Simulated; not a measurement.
Reaction (ligand exchange at the Si–N bond): `NCN[SiH3]` + `OB(O)O[SiH3]` → `OB(O[SiH3])O[SiH3]` + `NCN`

Program: an electronic-structure code. Geometries: PBE0-D4/def2-TZVP. ΔE: electronic, gas phase. CCSD(T)/CBS adds triple-zeta CCSD(T) − MP2 to the extrapolated MP2 energy (def2 sets, frozen cores). Functionals use def2-TZVPP. B3LYP here is the variant with VWN-RPA as its local correlation; programs differ in this. Each species was taken in one conformer, which may not be the lowest.

```csv
level,ΔE (kJ/mol)
PBE-D4,-26.3
B3LYP-D4,-34.2
r2SCAN,-30.1
HF/def2-TZVPP,-37.5
MP2/def2-TZVPP,-28.4
CCSD(T)/def2-TZVPP,-30.3
SCS-MP2/def2-QZVPP,-31.6
CCSD/CBS(def2),-32.2
```

(1) What does CCSD(T)/CBS give? (Best estimate.)

Largest T1 diagnostic among the species: 0.012.

Results:

(1) Computed: -31.4 kJ/mol. The listed levels differ from it by 5.1, -2.8, 1.3, -6.1, 3.0, 1.1, -0.2, -0.8 kJ/mol.

The D4 term adds −3.7 kJ/mol with B3LYP and −2.2 kJ/mol with PBE0; it sums over pairs of atoms, weighted by their polarisabilities, and B3LYP, whose exchange is more repulsive, gets the larger term. In def2-TZVPP, CCSD(T) changes the Hartree–Fock value by +7.2 kJ/mol (the triples alone add +0.8 kJ/mol) and MP2 changes it by +9.1 kJ/mol.

CCSD(T)/CBS has its own doubt, a few kJ/mol and more with outer-core shells, so smaller differences from it don't rank the levels.

Wall times of runs on species here (9 to 13 atoms): PBE-D4/def2-TZVPP single point (4 runs), 1.9 to 3.7 s each on 2 to 4 threads, plus one NVIDIA H100 GPU for one of the runs; PBE0-D4/def2-TZVP vibrational analysis (2 runs), 65 s to 1.9 min each on 2 to 4 threads. They ran on various AMD EPYC and Arm Neoverse processors. The hosts and some GPUs were shared with other jobs. The program was a development build.
